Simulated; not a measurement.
The numbers below are computed, except where a source is named.
Exchange energies: the exact (Fock) value of the Kohn-Sham orbitals and density-functional approximations, as 100 (|E| - |E exact|)/|E exact|, negative where the magnitude is too small. Species: B4+ 1s1; Si2+ [Ne] 3s2. Level of theory: non-relativistic Kohn-Sham, LDA (Slater exchange, Perdew-Wang correlation), spin-polarised, spherical densities, point nucleus (a radial shooting solver on a logarithmic mesh with Libxc functionals). Every spin shell is full or empty, so the densities are truly spherical. Functionals are evaluated on that one density, not self-consistently.

| functional | B4+ | Si2+ |
|---|---|---|
| exact (hartree) | -1.54590 | -19.7002 |
| LDA | -14.20 | -8.30 |
| B88 | -0.81 | +0.10 |
| PBEsol | -6.28 | -3.55 |
| revPBE | -0.56 | +0.03 |
| PW86 | -0.28 | +0.71 |
| WC | -3.98 | -1.59 |
| AM05 | -10.99 | -7.19 |
| SOGGA | -6.51 | -3.59 |
| EV93 | +3.78 | +1.63 |

Cost: of two timed runs behind this, the shorter needed 0.03 s of wall time and the longer 0.08 s, on one thread (processor not recorded).
